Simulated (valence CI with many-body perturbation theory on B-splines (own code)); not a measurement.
# Ac³⁸⁺: M1 decay

Method: relativistic CI+MBPT: five valence electrons over a frozen Dirac-Fock core [Kr] 4d10, a basis of 7 s, 7 p, 7 d, 7 f, 4 g, 2 h functions for each j, with the one-electron correlation potential Σ1 (screened to all orders), the two-electron term Σ2, the three-electron term Σ3, Breit, model QED; selected single and double excitations, second order for the rest, scaled by the run's own slope (own B-spline code, finite nucleus).

No measured spectrum was set against this ion. As an estimate, large intervals hold to a few tenths of a per cent, small ones and those within an open d or f shell to about a per cent. Among the levels kept, up to 950 cm⁻¹ of a level comes from second order outside the variational space, and about a tenth of that is noise between levels of different J, which matters for small intervals. Only levels of the ground parity were solved; by the run's estimate the other parity begins above the list, which can be wrong where configurations are misplaced.

Lines 1 to 50 of 120 in falling wavelength, among levels below 74.713 eV, chosen from the decays that carry over 1 % of a level's rate. Wavelengths and rates use the calculated energies. Weak lines are less certain than strong ones. Lines between different terms over intervals too small for the method are left out, as are lines whose strength nearly cancels. Where a level lies close to another of its J and parity, the split of strength between their lines is uncertain.

Levels are named by their leading jj configuration (3d3/2^4 stands for four electrons in 3d with j = 3/2), which in mixed levels can hold well under half, so a name can repeat and another be missing. Letters in brackets count levels of one name in rising energy.

```tsv
λ vac (nm)	Upper	Lower	Type	A (s⁻¹)	Branch %
2319	(4f5/2^3 4f7/2^2) J=21/2	(4f5/2^3 4f7/2^2) J=19/2	M1	8.85e-01	100.0
1672	(4f5/2^4 4f7/2) J=13/2	(4f5/2^4 4f7/2) J=11/2 [a]	M1	5.46e+00	17.6
1299	(4f5/2^3 4f7/2^2) J=17/2 [b]	(4f5/2^3 4f7/2^2) J=19/2	M1	1.05e+00	2.8
1079	(4f5/2^4 4f7/2) J=1/2	(4f5/2^4 4f7/2) J=3/2 [a]	M1	5.68e+01	98.9
964.8	(4f5/2^3 4f7/2^2) J=17/2 [b]	(4f5/2^3 4f7/2^2) J=15/2 [b]	M1	1.25e+01	33.5
798.9	(4f5/2^4 4f7/2) J=13/2	(4f5/2^4 4f7/2) J=15/2	M1	2.55e+01	82.4
707.0	(4f5/2^4 4f7/2) J=11/2 [a]	(4f5/2^4 4f7/2) J=9/2 [a]	M1	1.09e+02	100.0
512.7	(4f5/2^4 4f7/2) J=9/2 [b]	(4f5/2^4 4f7/2) J=7/2 [b]	M1	2.12e+02	14.0
509.6	(4f5/2^4 4f7/2) J=11/2 [b]	(4f5/2^4 4f7/2) J=9/2 [b]	M1	1.42e+02	9.0
472.9	(4f5/2^3 4f7/2^2) J=19/2	(4f5/2^3 4f7/2^2) J=17/2 [a]	M1	1.80e+02	99.9
415.1	(4f5/2^4 4f7/2) J=9/2 [b]	(4f5/2^4 4f7/2) J=11/2 [a]	M1	4.57e+01	3.0
403.3	(4f5/2^4 4f7/2) J=3/2 [b]	(4f5/2^3 4f7/2^2) J=5/2 [a]	M1	9.65e+01	2.2
364.6	(4f5/2^3 4f7/2^2) J=5/2 [d]	(4f5/2^3 4f7/2^2) J=7/2 [b]	M1	1.58e+02	1.7
356.1	(4f5/2^3 4f7/2^2) J=7/2 [b]	(4f5/2^3 4f7/2^2) J=5/2 [b]	M1	3.07e+02	1.8
346.7	(4f5/2^3 4f7/2^2) J=17/2 [b]	(4f5/2^3 4f7/2^2) J=17/2 [a]	M1	9.14e+00	24.5
339.5	(4f5/2^3 4f7/2^2) J=15/2 [b]	(4f5/2^3 4f7/2^2) J=13/2 [a]	M1	3.93e+02	6.6
304.6	(4f5/2^4 4f7/2) J=9/2 [a]	(4f5/2^4 4f7/2) J=7/2 [a]	M1	1.82e+03	100.0
295.1	(4f5/2^3 4f7/2^2) J=5/2 [a]	(4f5/2^4 4f7/2) J=7/2 [b]	M1	6.81e+02	5.7
287.3	(4f5/2^3 4f7/2^2) J=7/2 [a]	(4f5/2^3 4f7/2^2) J=5/2 [a]	M1	2.72e+02	1.7
265.0	(4f5/2^4 4f7/2) J=11/2 [b]	(4f5/2^4 4f7/2) J=13/2	M1	1.73e+02	10.9
262.2	(4f5/2^3 4f7/2^2) J=9/2 [b]	(4f5/2^3 4f7/2^2) J=9/2 [a]	M1	4.19e+02	3.5
261.5	(4f5/2^4 4f7/2) J=9/2 [b]	(4f5/2^4 4f7/2) J=9/2 [a]	M1	4.42e+01	2.9
259.6	(4f5/2^3 4f7/2^2) J=11/2 [b]	(4f5/2^3 4f7/2^2) J=11/2 [a]	M1	5.24e+02	9.6
253.5	(4f5/2^3 4f7/2^2) J=3/2 [b]	(4f5/2^4 4f7/2) J=3/2 [b]	M1	2.41e+02	2.7
251.5	(4f5/2^3 4f7/2^2) J=13/2 [b]	(4f5/2^3 4f7/2^2) J=13/2 [a]	M1	6.69e+01	1.3
251.0	(4f5/2^4 4f7/2) J=7/2 [b]	(4f5/2^4 4f7/2) J=5/2	M1	2.18e+03	56.7
246.6	(4f5/2^3 4f7/2^2) J=9/2 [c]	(4f5/2^3 4f7/2^2) J=9/2 [a]	M1	5.28e+02	7.7
240.9	(4f5/2^3 4f7/2^2) J=7/2 [b]	(4f5/2^3 4f7/2^2) J=5/2 [a]	M1	2.47e+02	1.4
237.4	(4f5/2^3 4f7/2^2) J=13/2 [b]	(4f5/2^3 4f7/2^2) J=11/2 [a]	M1	8.75e+02	17.5
228.8	(4f5/2^4 4f7/2) J=11/2 [b]	(4f5/2^4 4f7/2) J=11/2 [a]	M1	1.92e+01	1.2
226.5	(4f5/2^3 4f7/2^2) J=5/2 [d]	(4f5/2^4 4f7/2) J=3/2 [b]	M1	1.04e+02	1.1
220.4	(4f5/2^3 4f7/2^2) J=3/2 [b]	(4f5/2^3 4f7/2^2) J=3/2 [a]	M1	1.61e+02	1.8
219.8	(4f5/2^3 4f7/2^2) J=17/2 [b]	(4f5/2^3 4f7/2^2) J=15/2 [a]	M1	9.65e+00	25.9
219.7	(4f5/2^3 4f7/2^2) J=9/2 [b]	(4f5/2^4 4f7/2) J=11/2 [b]	M1	5.31e+02	4.5
217.2	(4f5/2^3 4f7/2^2) J=13/2 [c]	(4f5/2^3 4f7/2^2) J=11/2 [a]	M1	1.16e+02	1.5
208.7	(4f5/2^3 4f7/2^2) J=9/2 [c]	(4f5/2^4 4f7/2) J=11/2 [b]	M1	9.21e+01	1.3
203.3	(4f5/2^3 4f7/2^2) J=7/2 [a]	(4f5/2^4 4f7/2) J=9/2 [b]	M1	3.59e+02	2.2
202.6	(4f5/2^3 4f7/2^2) J=13/2 [c]	(4f5/2^3 4f7/2^2) J=15/2 [a]	M1	2.26e+02	2.9
199.7	(4f5/2^3 4f7/2^2) J=5/2 [d]	(4f5/2^3 4f7/2^2) J=3/2 [a]	M1	2.14e+03	22.4
199.6	(4f5/2^3 4f7/2^2) J=15/2 [a]	(4f5/2^4 4f7/2) J=13/2	M1	1.12e+03	11.8
194.0	(4f5/2^4 4f7/2) J=7/2 [b]	(4f5/2^4 4f7/2) J=7/2 [a]	M1	1.13e+03	29.6
184.5	(4f5/2^3 4f7/2^2) J=11/2 [b]	(4f5/2^4 4f7/2) J=11/2 [b]	M1	5.50e+02	10.1
180.2	(4f5/2^3 4f7/2^2) J=5/2 [d]	(4f5/2^3 4f7/2^2) J=5/2 [b]	M1	1.36e+02	1.4
179.3	(4f5/2^3 4f7/2^2) J=13/2 [a]	(4f5/2^4 4f7/2) J=13/2	M1	5.36e+03	60.0
178.9	(4f5/2^3 4f7/2^2) J=7/2 [b]	(4f5/2^4 4f7/2) J=9/2 [b]	M1	2.22e+02	1.3
175.5	(4f5/2^3 4f7/2^2) J=5/2 [c]	(4f5/2^3 4f7/2^2) J=5/2 [a]	M1	4.34e+02	2.6
173.0	(4f5/2^3 4f7/2^2) J=13/2 [b]	(4f5/2^4 4f7/2) J=11/2 [b]	M1	2.45e+02	4.9
172.8	(4f5/2^4 4f7/2) J=11/2 [b]	(4f5/2^4 4f7/2) J=9/2 [a]	M1	1.25e+03	78.9
168.4	(4f5/2^3 4f7/2^2) J=11/2 [a]	(4f5/2^4 4f7/2) J=11/2 [a]	M1	4.49e+03	36.9
164.4	(4f5/2^4 4f7/2) J=7/2 [a]	(4f5/2^5) J=5/2	M1	1.07e+04	100.0
```

Cost: the calculation behind this needed 5.4 min on one thread of Intel Xeon at 2.3 GHz. The host was shared with other jobs, which can slow a run.
